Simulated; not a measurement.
Program: an electronic-structure code. Geometries: PBE0-D4/def2-TZVP. ΔE: electronic, gas phase. CBS: MP2 limit from def2 TZ/QZ plus the TZ coupled-cluster correction, frozen cores. This one scheme is used for every species. DFT in def2-TZVPP. B3LYP here is the variant with VWN-RPA as its local correlation; programs differ in this. def2 core potentials past Kr. For Sn outer-core shells are correlated without core-valence functions, which leaves a few kJ/mol of doubt a bond. One conformer a species, not always the lowest.

`C[S][SnH]([CH3])[F]` → CH₄ + `C[S][Sn][F]`  (stannylene formation by 1,1-elimination)

`C[S][SnH]([CH3])[F]`:

```xyz
12

C     0.772   -0.307   -1.961
S    -0.877    0.444   -1.797
Sn   -1.279    0.030    0.510
C     0.351    0.563    1.764
F    -1.333   -1.895    0.693
H     1.051   -0.207   -3.010
H     1.513    0.213   -1.354
H     0.749   -1.365   -1.704
H    -2.836    0.582    0.921
H     0.541    1.634    1.698
H     1.237    0.014    1.448
H     0.112    0.295    2.793
```

CH₄:

Cartesian coordinates in Å:
```
C 0.000 0.000 0.000
H -1.046 -0.251 -0.170
H 0.632 -0.639 -0.617
H 0.244 -0.153 1.051
H 0.170 1.043 -0.264
```

`C[S][Sn][F]`:

Z-matrix (Å, degrees):
```
C
S 1 1.816
H 1 1.089 2 111.0
H 1 1.089 2 108.4 3 120.7
H 1 1.089 2 108.4 3 -120.7
Sn 2 2.412 1 105.0 3 -0.2
F 6 1.956 2 95.9 1 0.0
```

```json
{"level": "LDA (SPW92)", "ΔE (kJ/mol)": "-50.0", "difference from CCSD(T)/CBS": "-1.5"}
{"level": "BLYP-D4", "ΔE (kJ/mol)": "-98.8", "difference from CCSD(T)/CBS": "-50.3"}
{"level": "B97M-V", "ΔE (kJ/mol)": "-56.3", "difference from CCSD(T)/CBS": "-7.8"}
{"level": "B3LYP-D4", "ΔE (kJ/mol)": "-81.4", "difference from CCSD(T)/CBS": "-32.9"}
{"level": "ωB97M-V", "ΔE (kJ/mol)": "-53.4", "difference from CCSD(T)/CBS": "-4.9"}
{"level": "B2PLYP", "ΔE (kJ/mol)": "-76.1", "difference from CCSD(T)/CBS": "-27.6"}
{"level": "r2SCAN", "ΔE (kJ/mol)": "-63.1", "difference from CCSD(T)/CBS": "-14.6"}
{"level": "PBE0", "ΔE (kJ/mol)": "-61.9", "difference from CCSD(T)/CBS": "-13.4"}
{"level": "CAM-B3LYP", "ΔE (kJ/mol)": "-71.1", "difference from CCSD(T)/CBS": "-22.6"}
{"level": "RPA@PBE/def2-TZVPP", "ΔE (kJ/mol)": "-53.6", "difference from CCSD(T)/CBS": "-5.1"}
{"level": "HF/def2-TZVPP", "ΔE (kJ/mol)": "-60.0", "difference from CCSD(T)/CBS": "-11.5"}
{"level": "CCSD(T)/def2-TZVPP", "ΔE (kJ/mol)": "-46.3", "difference from CCSD(T)/CBS": "2.2"}
{"level": "HF/def2-QZVPP", "ΔE (kJ/mol)": "-59.8", "difference from CCSD(T)/CBS": "-11.3"}
{"level": "SCS-MP2/def2-QZVPP", "ΔE (kJ/mol)": "-55.8", "difference from CCSD(T)/CBS": "-7.3"}
{"level": "MP2/CBS(def2)", "ΔE (kJ/mol)": "-52.1", "difference from CCSD(T)/CBS": "-3.6"}
{"level": "CCSD/CBS(def2)", "ΔE (kJ/mol)": "-49.6", "difference from CCSD(T)/CBS": "-1.1"}
{"level": "CCSD(T)/CBS", "ΔE (kJ/mol)": "-48.5", "difference from CCSD(T)/CBS": "0"}
```

Largest T1 diagnostic among the species: 0.016.

At CCSD(T), def2-SVP lies −12.4 kJ/mol from the extrapolated value and def2-TZVPP +2.2 kJ/mol. From BLYP to BHLYP (50 % exact exchange), in def2-TZVPP and without D4, ΔE moves by +41.8 kJ/mol. The D4 term adds +11.8 kJ/mol with B3LYP and +6.9 kJ/mol with PBE0; it sums over pairs of atoms, weighted by their polarisabilities, and B3LYP, whose exchange is more repulsive, gets the larger term.

CCSD(T)/CBS has its own doubt, a few kJ/mol and more with outer-core shells, so smaller differences from it don't rank the levels.

Wall-clock times of runs on species here (5 to 12 atoms): BLYP-D4/def2-TZVPP single point (3 runs), 0.25 to 7.5 s each on 2 threads, plus one NVIDIA H100 GPU for one of the runs; CCSD(T)/def2-QZVPP single point, 4.8 s on 2 threads; B3LYP-D4/def2-TZVPP single point (3 runs), 0.4 to 6.5 s each on 2 threads, plus one NVIDIA H100 GPU for one of the runs; wB97M-V/def2-TZVPP single point (3 runs), 0.9 to 16 s each on 2 threads, plus one NVIDIA H100 GPU for one of the runs; MP2/def2-QZVPP single point (2 runs), 8 to 21 s each on 2 threads, plus one NVIDIA H100 GPU for one of the runs; PBE0-D4/def2-TZVP vibrational analysis (3 runs), 1.7 s to 2.8 min each on 2 threads, plus one NVIDIA H100 GPU for one of the runs. The processor was AMD EPYC 7R13 (where recorded). Some hosts and some GPUs were shared with other jobs. The program was a development build.
